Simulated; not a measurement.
Molecular dynamics of H14CO8

Input:

```yaml
accuracy: low
crystal:
  lattice:
    - [6.240251, 0.0, 0.0]
    - [0.0, 6.240251, 0.0]
    - [0.0, 0.0, 6.240251]
  atoms:
    - { symbol: O, position: [0.79198732, 0.78390425, 0.4704565] }
    - { symbol: H, position: [0.92183529, 0.76188419, 0.37122296] }
    - { symbol: H, position: [0.7363898, 0.63905128, 0.55098536] }
    - { symbol: O, position: [0.34139332, 0.48976107, 0.35696987] }
    - { symbol: H, position: [0.43744862, 0.50219292, 0.22483355] }
    - { symbol: H, position: [0.26519999, 0.34596693, 0.3729218] }
    - { symbol: O, position: [0.10392933, 0.80564744, 0.20488574] }
    - { symbol: H, position: [0.20266358, 0.68959539, 0.26009764] }
    - { symbol: H, position: [0.13789001, 0.94254425, 0.28913718] }
    - { symbol: O, position: [0.64405398, 0.46999018, 0.64964528] }
    - { symbol: H, position: [0.60306298, 0.52399615, 0.79675641] }
    - { symbol: H, position: [0.51227164, 0.46199188, 0.55714808] }
    - { symbol: O, position: [0.19979504, 0.90092797, 0.79348291] }
    - { symbol: H, position: [0.27300779, 0.76978053, 0.74632786] }
    - { symbol: H, position: [0.14696335, 0.87024932, 0.94166084] }
    - { symbol: O, position: [0.12030151, 0.14240965, 0.46755019] }
    - { symbol: H, position: [-0.03287174, 0.17708685, 0.47637199] }
    - { symbol: H, position: [0.15075174, 0.0583889, 0.60670177] }
    - { symbol: O, position: [0.58596521, 0.94581962, 0.19067284] }
    - { symbol: C, position: [0.58302124, 0.83128361, 0.02582903] }
    - { symbol: O, position: [0.55538589, 0.63142983, 0.02025838] }
    - { symbol: H, position: [0.67672358, 0.84035115, 0.35778073] }
    - { symbol: H, position: [0.59925972, 0.91988855, -0.13073793] }
basis:
  ecutwfc: 420.0
kpoints:
  mp_grid: { grid: [1, 1, 1] }
hamiltonian:
  xc: lda
scf:
  occupations: { method: fermi_dirac, width: 0.05 }
  lower_state_search: "off"
md:
  timestep: 0.5
  n_steps: 300
  ensemble: nvt_langevin
  temperature: 500.0
  initial_velocities: maxwell_boltzmann
  seed: 547539
  friction: 0.02
  masses: [{ species: H, mass: 2.014 }]
```

Run as:

```bash
$ dft run input.yaml --threads 1 --pin off --max-ram 3072MiB --backend cpu --events-out ev --progress --plain --runs-dir out
```

It starts from a partly relaxed structure (largest force component 0.44 eV/Å).

Output, in part (step lines):

```
md step     0: t =     0.00 fs  T =   478.3 K  F+E_penalty+E_count = -4905.81166381 eV  E_kin = 1.421860 eV  (9 SCF iters)
md step     1: t =     0.50 fs  T =   472.8 K  F+E_penalty+E_count = -4905.80386199 eV  E_kin = 1.405502 eV  (8 SCF iters)
md step     2: t =     1.00 fs  T =   436.3 K  F+E_penalty+E_count = -4905.74987278 eV  E_kin = 1.297157 eV  (8 SCF iters)
md step     3: t =     1.50 fs  T =   411.1 K  F+E_penalty+E_count = -4905.65847360 eV  E_kin = 1.222176 eV  (8 SCF iters)
md step     4: t =     2.00 fs  T =   371.0 K  F+E_penalty+E_count = -4905.54596601 eV  E_kin = 1.103108 eV  (8 SCF iters)
md step     5: t =     2.50 fs  T =   329.5 K  F+E_penalty+E_count = -4905.43132389 eV  E_kin = 0.979517 eV  (5 SCF iters)
md step     6: t =     3.00 fs  T =   298.8 K  F+E_penalty+E_count = -4905.33866093 eV  E_kin = 0.888450 eV  (6 SCF iters)
md step     7: t =     3.50 fs  T =   271.4 K  F+E_penalty+E_count = -4905.28468845 eV  E_kin = 0.806854 eV  (6 SCF iters)
[... lines left out ...]
md step   300: t =   150.00 fs  T =   526.9 K  F+E_penalty+E_count = -4904.28494355 eV  E_kin = 1.566581 eV  (8 SCF iters)
```

The steps, from the saved trajectory:

| time (fs) | T (K) | potential energy less start (eV) |
| --- | --- | --- |
| 0.0 | 478 | 0.000 |
| 5.0 | 254 | 0.513 |
| 10.0 | 227 | 0.799 |
| 15.0 | 308 | 0.702 |
| 20.0 | 350 | 0.658 |
| 25.0 | 322 | 0.918 |
| 30.0 | 442 | 0.669 |
| 35.0 | 454 | 0.720 |
| 40.0 | 416 | 1.122 |
| 45.0 | 455 | 0.994 |
| 50.0 | 401 | 1.232 |
| 55.0 | 414 | 1.300 |
| 60.0 | 452 | 1.227 |
| 65.0 | 488 | 1.176 |
| 70.0 | 451 | 1.151 |
| 75.0 | 551 | 1.179 |
| 80.0 | 488 | 1.372 |
| 85.0 | 488 | 1.466 |
| 90.0 | 520 | 1.371 |
| 95.0 | 526 | 1.365 |
| 100.0 | 504 | 1.443 |
| 105.0 | 433 | 1.522 |
| 110.0 | 473 | 1.655 |
| 115.0 | 538 | 1.568 |
| 120.0 | 562 | 1.473 |
| 125.0 | 522 | 1.706 |
| 130.0 | 639 | 1.271 |
| 135.0 | 599 | 1.110 |
| 140.0 | 690 | 1.205 |
| 145.0 | 671 | 1.151 |
| 150.0 | 527 | 1.527 |

All steps were run. A run of 0.15 ps of so small a system gives no equilibrium averages. Limits of this set-up: coarse k mesh, low accuracy level.

Mean squared displacements from the first frame to the last, about the centre of mass: O 0.12 Å², H 0.18 Å², C 0.03 Å².

Last frame:

```xyz
23
Lattice="6.2403 0.0000 0.0000 0.0000 6.2403 0.0000 0.0000 0.0000 6.2403" Properties=species:S:1:pos:R:3
O 4.689 4.681 2.735
H 5.606 4.846 2.248
H 4.611 3.785 3.155
O 2.046 3.362 2.137
H 2.585 3.231 1.345
H 1.440 2.584 2.156
O 0.569 5.137 1.457
H 1.343 4.542 1.791
H 0.872 5.950 1.979
O 4.081 2.644 3.794
H 3.948 3.264 4.611
H 3.346 2.901 3.152
O 0.952 5.864 5.009
H 1.893 5.400 5.318
H 0.493 5.514 5.805
O 0.450 1.409 3.102
H -0.443 1.695 3.190
H 0.790 1.017 3.989
O 3.645 5.964 0.976
C 3.627 5.266 -0.065
O 3.578 3.981 -0.125
H 3.975 5.171 1.988
H 3.729 5.899 -1.073
```

Run time: 8.6 min on 1 thread of Intel(R) Xeon(R) Processor @ 2.50GHz (Skylake/Cascade Lake), on a shared host, peak memory 0.34 GiB.
